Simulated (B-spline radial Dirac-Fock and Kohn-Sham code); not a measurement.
# Magnetic form factor of the 5f shell of Bk³⁺

System: the Bk³⁺ ion, [Rn] 5f7 7s1 (not the ground configuration).

Calculated with a radial atomic solver, using configuration-average Dirac-Fock orbitals. ⟨j_K⟩ is the integral of the 5f radial density with the spherical Bessel function j_K(4πsr), s = sin θ/λ.

```
s (Å⁻¹)     ⟨j0⟩     ⟨j2⟩    ⟨j4⟩    ⟨j6⟩
      0   1.0000   0.0000  0.0000  0.0000
   0.05   0.9736   0.0105  0.0000  0.0000
    0.1   0.8989   0.0394  0.0007  0.0000
   0.15   0.7880   0.0801  0.0034  0.0001
    0.2   0.6567   0.1241  0.0092  0.0005
   0.25   0.5207   0.1638  0.0186  0.0015
    0.3   0.3922   0.1941  0.0313  0.0036
   0.35   0.2793   0.2126  0.0462  0.0070
    0.4   0.1859   0.2192  0.0616  0.0117
   0.45   0.1127   0.2153  0.0763  0.0176
    0.5   0.0584   0.2033  0.0890  0.0243
    0.6  -0.0039   0.1641  0.1062  0.0389
    0.7  -0.0236   0.1183  0.1112  0.0522
    0.8  -0.0206   0.0763  0.1061  0.0622
    0.9  -0.0084   0.0432  0.0940  0.0678
      1   0.0051   0.0199  0.0782  0.0692
    1.1   0.0161   0.0054  0.0616  0.0669
    1.2   0.0234  -0.0021  0.0460  0.0619
    1.4   0.0273  -0.0041  0.0212  0.0475
    1.6   0.0225   0.0014  0.0065  0.0321
```

Radial moments of the shell: ⟨r²⟩ = 1.455, ⟨r⁴⟩ = 3.950, ⟨r⁶⟩ = 18.67 in powers of bohr.
